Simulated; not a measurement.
`C=C[CH2][InH2]` + `[SiH3]N[SiH3]` → `[SiH3][N]([SiH3])[InH2]` + `C=CC` at 700 K and 1 bar (ligand exchange at the In–C bond).

Gas-phase electronic energies from the program, PBE0-D4/def2-TZVP geometries. CCSD(T)/CBS is the MP2 limit (def2-TZVPP, def2-QZVPP) plus CCSD(T) − MP2 in def2-TZVPP, frozen cores. This one scheme is used for every species. def2 core potentials past Kr. For In outer-core shells are correlated without core-valence functions, which leaves a few kJ/mol of doubt a bond. One conformer a species, not always the lowest.

```
                  species  CCSD(T)/CBS energy (Eh)  H − E (kJ/mol)  S (J/(mol·K))
         `C=C[CH2][InH2]`               -308.13010           289.6          451.3
          `[SiH3]N[SiH3]`               -637.10515           245.5          444.4
`[SiH3][N]([SiH3])[InH2]`               -827.51128           275.2          546.6
                   `C=CC`               -117.74610           260.0          340.6
```

H − E and S are ideal-gas, rigid-rotor, harmonic terms from PBE0-D4/def2-TZVP, for one conformer and one mirror image of each species. 1 Eh = 2625.50 kJ/mol, R = 8.31446 J/(mol·K).

**Question.** By hand: ΔE, ΔH, ΔS and ΔG.

**Answer.** ΔE = (-827.51128) + (-117.74610) − (-308.13010) − (-637.10515) = -0.02213 Eh = -58.1 kJ/mol. Δ(H − E) = 275.2 + 260.0 − 289.6 − 245.5 = 0.1, so ΔH = -58.0 kJ/mol. ΔS = 546.6 + 340.6 − 451.3 − 444.4 = -8.5 J/(mol·K). ΔG = -58.0 − 700 × (-8.5)/1000 = -52.0 kJ/mol.

**Question.** By hand: the equilibrium constant, and the temperature at which ΔG would vanish if ΔH and ΔS stayed fixed.

**Answer.** log₁₀ K = −ΔG/(RT ln 10) = 3.9. ΔG = 0 at ΔH/ΔS = 6824 K, far beyond where these terms or the molecules hold.

The number of gas molecules stays the same, so ΔS is small and ΔH decides. A doubt of 5 kJ/mol in ΔE shifts log₁₀ K by 0.4 here. Other conformers and mirror images would add mixing entropy, several J/(mol·K) or more a flexible species. Modes under 60 cm⁻¹, often nearly free rotors, make the harmonic entropy too high. These are equilibria of isolated gas molecules and say nothing of rates. Largest T1 diagnostic: 0.015 (customary marks: 0.02 for closed shells, 0.045 for open ones).

Wall times of runs on species here (9 to 12 atoms): PBE0-D4/def2-TZVPP single point (4 runs), 1.2 to 4.6 s each on 2 to 4 threads; CCSD(T)/def2-QZVPP single point, 17 s on one NVIDIA H100 GPU, with 2 threads; MP2/def2-QZVPP single point (3 runs), 7.5 to 30 s each on 2 to 4 threads; PBE0-D4/def2-TZVP relaxation (4 runs), 17 s to 1.8 min each on 2 to 4 threads; CCSD(T)/def2-TZVPP single point (4 runs), 11 s to 4.7 min each on 2 to 4 threads, plus one NVIDIA H100 GPU for one of the runs; PBE0-D4/def2-TZVP vibrational analysis (4 runs), 38 s to 3.5 min each on 2 to 4 threads. The processor was Arm Neoverse V1 (where recorded). Some hosts and some GPUs were shared, so the times are rough. The program was a development build.
